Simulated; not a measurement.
Lr75+, configuration [Ar] 3d10. Calculated with a radial shooting solver on a logarithmic mesh with Libxc functionals: scalar-relativistic Kohn-Sham, SCAN, spin-polarised, spherical densities, finite nucleus; meta-GGA in the generalised Kohn-Sham scheme; Fermi nuclear charge, rms radius 5.95 fm (estimated from 0.836 A^(1/3) + 0.57 fm).

Unscreened Slater integrals over Kohn-Sham orbitals (eV). They are taken over the spin-up orbitals.

| integral | value |
|---|---|
| F0(3d,3d) | 212.08 |
| F2(3d,3d) | 109.10 |
| F4(3d,3d) | 70.448 |
| F0(3d,3p) | 199.18 |
| F2(3d,3p) | 95.770 |
| G1(3d,3p) | 104.05 |
| G3(3d,3p) | 69.155 |
| F0(3d,3s) | 204.49 |
| G2(3d,3s) | 88.316 |
| F0(3d,2p) | 269.70 |
| F2(3d,2p) | 79.241 |
| G1(3d,2p) | 73.929 |
| G3(3d,2p) | 42.423 |
| F0(3p,3p) | 192.07 |
| F2(3p,3p) | 95.377 |
| F0(3p,3s) | 196.09 |
| G1(3p,3s) | 127.66 |
| F0(3p,2p) | 255.94 |
| F2(3p,2p) | 64.453 |
| G0(3p,2p) | 26.421 |
| G2(3p,2p) | 28.956 |
| F0(3s,3s) | 200.85 |
| F0(3s,2p) | 261.85 |
| G1(3s,2p) | 27.827 |
| F0(2p,2p) | 538.08 |
| F2(2p,2p) | 251.10 |

Time and hardware: the run behind this took 0.15 s of wall time on one thread (processor not recorded).
